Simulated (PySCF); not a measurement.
# Levels of Fm⁸⁹⁺ from EOM-EA-GCCSD

Reference: closed-shell Fm⁹⁰⁺, [Ne]; one electron is added. Calculated with PySCF 2.14, two-component X2C-1e with screened spin-orbit coupling, an even-tempered Gaussian basis (16 s from 23 bohr⁻², ratio 2.6; 14 p from 30 bohr⁻², ratio 2.6; 6 d from 31 bohr⁻², ratio 2.8; 3 f from 620 bohr⁻², ratio 2.8); frozen 1s2; the 48 highest virtual spinors dropped; of the others 52 kept and the rest restored at second order. No Breit or QED terms. Binding energies in eV.

```
level  Koopmans
3s1/2   15061.7
3p1/2   14796.1
3p3/2   13134.5
3d3/2   12855.4
3d5/2   12518.6
```

(1) How does correlation move these levels?

For comparison, the ionisation energy of Fm⁸⁹⁺ is 15000 ± 300 eV (theoretical estimate listed by NIST; NIST Atomic Spectra Database, ionization energies).

Only part of the computed levels is shown.

## Answers

(1) 3s1/2: second order 15062.8, EOM-CCSD 15062.8; 3p1/2: second order 14797.4, EOM-CCSD 14797.4; 3p3/2: second order 13135.5, EOM-CCSD 13135.5; 3d3/2: second order 12856.3, EOM-CCSD 12856.3; 3d5/2: second order 12519.2, EOM-CCSD 12519.2.
